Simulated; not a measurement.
Species: Hg21+. Configuration: [Kr] 4d10 4f12 5s1 (not the ground configuration). Method: Dirac Kohn-Sham, PBE, spin-unpolarised, spherical densities, finite nucleus; open shells fill j = l - 1/2 first; Fermi nuclear charge, rms radius 5.4648 fm; computed with a radial shooting solver on a logarithmic mesh with Libxc functionals.

Unscreened Slater integrals over Kohn-Sham orbitals (eV). Large and small components are both included. Empty in this configuration: 5p1/2.

integral,value
"F0(5s1/2,5s1/2)",30.874
"F0(5s1/2,4f7/2)",36.818
"G3(5s1/2,4f7/2)",4.6948
"F0(5s1/2,4f5/2)",36.896
"G3(5s1/2,4f5/2)",4.6102
"F0(5s1/2,4d5/2)",36.928
"G2(5s1/2,4d5/2)",4.3736
"F0(5s1/2,5p1/2)",30.369
"G1(5s1/2,5p1/2)",21.058
"F0(4f7/2,4f7/2)",55.539
"F2(4f7/2,4f7/2)",28.472
"F4(4f7/2,4f7/2)",18.340
"F6(4f7/2,4f7/2)",13.339
"F0(4f7/2,4f5/2)",55.833
"F2(4f7/2,4f5/2)",28.593
"F4(4f7/2,4f5/2)",18.412
"G2(4f7/2,4f5/2)",28.426
"G4(4f7/2,4f5/2)",18.309
"G6(4f7/2,4f5/2)",13.317
"F0(4f7/2,4d5/2)",55.211
"F2(4f7/2,4d5/2)",27.554
"F4(4f7/2,4d5/2)",17.879
"G1(4f7/2,4d5/2)",30.743
"G3(4f7/2,4d5/2)",20.259
"G5(4f7/2,4d5/2)",14.603
"F0(4f7/2,5p1/2)",35.925
"G4(4f7/2,5p1/2)",4.0815
"F0(4f5/2,4f5/2)",56.133
"F2(4f5/2,4f5/2)",28.722
"F4(4f5/2,4f5/2)",18.489
"F0(4f5/2,4d5/2)",55.490
"F2(4f5/2,4d5/2)",27.613
"F4(4f5/2,4d5/2)",17.893
"G1(4f5/2,4d5/2)",30.617
"G3(4f5/2,4d5/2)",20.187
"G5(4f5/2,4d5/2)",14.553
"F0(4f5/2,5p1/2)",36.000
"G2(4f5/2,5p1/2)",4.4972
"F0(4d5/2,4d5/2)",55.553
"F2(4d5/2,4d5/2)",28.365
"F4(4d5/2,4d5/2)",19.125
"F0(4d5/2,5p1/2)",36.031
"G3(4d5/2,5p1/2)",3.8588
"F0(5p1/2,5p1/2)",29.897

The calculation behind this took 0.13 s of wall time on one thread (processor not recorded).
